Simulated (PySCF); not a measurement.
# Identify the compound

The spectra below were simulated for a compound C4H6ClF3Si.

¹H NMR (400 MHz, computed): δ 5.30 (m, 1H), 4.67 (m, 1H), 2.60 (m, 2H), 1.75 (m, 2H).

¹³C{¹H} NMR (computed): δ 138.7 (C), 60.2 (CH), 30.0 (CH2, 2C).

[PySCF 2.14.0 with density-fitted response routines: GFN2-xTB structure; shielding tensors at PBE0/pcSseg-1 (GIAO); a single conformation; non-relativistic; gas phase; rapidly exchanging positions averaged]

Shifts are taken against calculated references (same method and geometry level): ¹H and ¹³C against TMS.

Choose the structure that fits.
A. FC(F)(F)[Si@H]1C[C@@H](Cl)C1
B. FC(F)(F)[C@@H]1CC[Si@H]1Cl
C. FC(F)(F)[Si@H]1C[C@H](Cl)C1
D. FC(F)(F)[C@@H]1CC[Si@@H]1Cl

Answers

C. 

1. Rings plus π bonds: 1 (1 ring in the answer).
2. 3 carbon signals for 4 carbons: some carbons are equivalent by symmetry or fast rotation.
3. Carbon types of the structure: 1 × C, 1 × CH, 2 × CH2, leaving 1 H on heteroatoms.
4. δC 138.7: CF3 carbon; 3 electronegative neighbours deshield it.
5. δC 60.2: sp3 CH bonded to Cl; pulled downfield by the heteroatom.
6. δC 30.0: sp3 CH2 bonded to Si.
7. δH 4.67: hydrogen on an sp3 CH bonded to Cl; its carbon carries Cl, which withdraws density.
8. δH 2.60, 1.75: hydrogen on an sp3 CH2 bonded to Si.

The others: FC(F)(F)[Si@H]1C[C@@H](Cl)C1 has carbons computed at 138.1, 55.8, 30.6; FC(F)(F)[C@@H]1CC[Si@H]1Cl would give 4 carbon signals, not 3; FC(F)(F)[C@@H]1CC[Si@@H]1Cl would give 4 carbon signals, not 3.

Carbons that carry Cl, above all several Cl atoms, come out too deshielded, partly because spin–orbit coupling is missing. Splittings by ¹⁹F in the carbon and heteronuclear signals aren't shown, as no couplings were computed. Shifts are as computed. Against solution values, carbons near 30 ppm lie about +3 ppm off and those near 130 ppm about +5 ppm; carbons on Cl a further +6 ppm. Of 1309 compounds with measured shifts, 239 miss one by over three times the rms of a fit or turn the order of signals round; such compounds aren't used in these exercises. No couplings were computed; multiplicities are counted from neighbouring protons, with m where these are inequivalent, close in shift, in a saturated or five-membered ring or joined by F or P, and br s for small geminal =CH2 splittings.

Run times: 4 timed runs behind this (PBE0/pcSseg-1 NMR shielding; inputs of 15 atoms) took 60 to 74 s of wall time each, on one thread of Arm Neoverse N1. The hosts were shared with other jobs, which can slow a run.
